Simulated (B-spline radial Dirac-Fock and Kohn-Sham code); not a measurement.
The computed values come from a radial finite-basis atomic code: Dirac-Fock (average of configuration) total-energy differences with a finite nucleus, the Breit interaction including its frequency dependence, and self-energy and vacuum-polarisation corrections. Correlation energy is missing from these numbers.

Q: Identify the element and charge state from the binding energies below (tabulated ground configuration; the least bound level is included).

```
level  binding energy (eV)
    K             135300.5
   M4               4853.3
   N4               1356.9
   N7                882.8
   O3                599.4
   P1                345.3
 O6,7                322.0
```

A: Cf¹⁷⁺: Z = 98 with 81 electrons, [Xe] 4f14 5d10 5f1 6s2. The hydrogen-like estimate √(E/Ry) = 99.7 for the K level lies 1.7 above Z (screening lowers it, relativity raises it); the outermost level, at 322.0 eV, points to the charge.

Q: An atom or ion in its tabulated ground configuration has these computed binding energies (the last is its least bound level). Which is it?

```
level  binding energy (eV)
   L2              31448.1
   L3              26866.9
   M1              13190.3
```

A: Am⁸⁴⁺: Z = 95 with 11 electrons, [Ne] 3s1.

Q: Identify the element and charge state from the binding energies below (tabulated ground configuration; the least bound level is included).

```
level  binding energy (eV)
    K              93364.3
   L1              19191.9
   L2              18519.0
   M2               6367.0
   M3               5823.7
   M5               5247.9
 N2,3               2962.5
```

A: Bi⁵¹⁺: Z = 83 with 32 electrons, [Ar] 3d10 4s2 4p2. The hydrogen-like estimate √(E/Ry) = 82.8 for the K level lies 0.2 below Z (screening lowers it, relativity raises it); the outermost level, at 2962.5 eV, points to the charge.

Q: An atom or ion in its tabulated ground configuration has these computed binding energies (the last is its least bound level). Which is it?

| level | binding energy (eV) |
| --- | --- |
| K | 30077.3 |
| L1 | 5325.8 |
| L2 | 5016.6 |
| L3 | 4787.6 |
| M2 | 1534.2 |
| M3 | 1488.0 |
| M4,5 | 1276.9 |

A: Sn²⁴⁺: Z = 50 with 26 electrons, [Ar] 3d8. The hydrogen-like estimate √(E/Ry) = 47.0 for the K level lies 3.0 below Z (screening lowers it, relativity raises it); the outermost level, at 1276.9 eV, points to the charge.

Q: An atom or ion in its tabulated ground configuration has these computed binding energies (the last is its least bound level). Which is it?

```
level  binding energy (eV)
   L2              12512.2
   L3              11088.7
   M1               3488.9
   M4               2500.1
   M5               2433.5
   N2               1044.0
 N6,7                550.4
```

A: Re²⁰⁺: Z = 75 with 55 electrons, [Kr] 4d10 4f9.
